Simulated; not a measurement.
A CCSD(T) single point on C₂H₈BFS.

```yaml
crystal:
  periodic: [false, false, false]
  atoms:
    - {symbol: C, position_ang: [-1.577901, -0.309540, -0.304221]}
    - {symbol: B, position_ang: [-0.043802, -0.264433, -0.609791]}
    - {symbol: C, position_ang: [1.012051, -1.258002, -0.020417]}
    - {symbol: F, position_ang: [0.371630, 0.586176, -1.562548]}
    - {symbol: S, position_ang: [0.562310, 2.051046, 1.501885]}
    - {symbol: H, position_ang: [-1.789837, -0.554519, 0.738213]}
    - {symbol: H, position_ang: [-2.025308, -1.109486, -0.909201]}
    - {symbol: H, position_ang: [-2.092295, 0.616062, -0.570125]}
    - {symbol: H, position_ang: [0.827674, -1.485792, 1.031281]}
    - {symbol: H, position_ang: [2.039680, -0.909503, -0.140796]}
    - {symbol: H, position_ang: [0.929845, -2.209593, -0.562305]}
    - {symbol: H, position_ang: [1.771699, 2.039223, 0.920845]}
    - {symbol: H, position_ang: [0.034552, 2.773663, 0.501981]}
basis:
  gaussian: {orbitals: def2-TZVPP}
correlation: {method: ccsd_t}
output: {orbitals: {seedname: orbitals}}
```

```sh
$ dft run in.yaml --threads 4 --pin off --events-out ev --progress --plain --max-ram 10444MiB
```

Log, shortened:

```
Functional definition: HF
1614 factors; integrals over basis functions are off by at most 1.0e-3 eV
mean field evaluation 1: about -16383.1572 eV, gradient 4.0e1 eV
mean field evaluation 2: about -16383.3145 eV, gradient 4.0e1 eV
mean field evaluation 4: about -16387.2993 eV, gradient 4.0e0 eV
mean field evaluation 8: about -16387.3636 eV, gradient 3.2e-1 eV
mean field evaluation 16: about -16387.3641 eV, gradient 1.4e-6 eV
mean field -16387.36408137 eV, -602.2245222360 hartree, gradient 1.4e-6 eV, S^2 0.000000; 0 other end points of the search recorded, 0 dependent functions left out
9 core orbitals not correlated: weight in the atoms' cores, before any rotation towards them, 1.000 or more for the frozen orbitals, at most 0.000 for the correlated occupied ones
reference -16387.36408137 eV, -602.2245222360 hartree; 16, 16 occupied and 253, 253 virtual orbitals, 1614 factors
second order -24.48827045 eV of doubles, -0.00000000 eV of singles
cycle   1  -25.41789350 eV  change   -9.3e-1 eV  update   9.9e-2
cycle   2  -25.97073580 eV  change   -5.5e-1 eV  update   2.9e-2
cycle   3  -26.08851035 eV  change   -1.2e-1 eV  update   1.5e-2
cycle   4  -26.08206397 eV  change    6.4e-3 eV  update   3.3e-3
cycle   5  -26.08021634 eV  change    1.8e-3 eV  update   1.4e-3
cycle   6  -26.08038683 eV  change   -1.7e-4 eV  update   4.0e-4
cycle   7  -26.08021377 eV  change    1.7e-4 eV  update   1.6e-4
cycle   8  -26.08019902 eV  change    1.5e-5 eV  update   4.8e-5
cycle   9  -26.08022328 eV  change   -2.4e-5 eV  update   1.6e-5
perturbative correction -0.91644719 eV, -0.0336788129 hartree
Total energy: -16414.36075184 eV, -603.2166315767 hartree
```

Run time 3.1 min (4 threads of an Arm Neoverse V2 on a shared host); peak host memory 8 GiB.

MP2 recovers 90.7 % of the CCSD(T) correlation energy and the triples give 3.4 %; T1 = 0.0110.
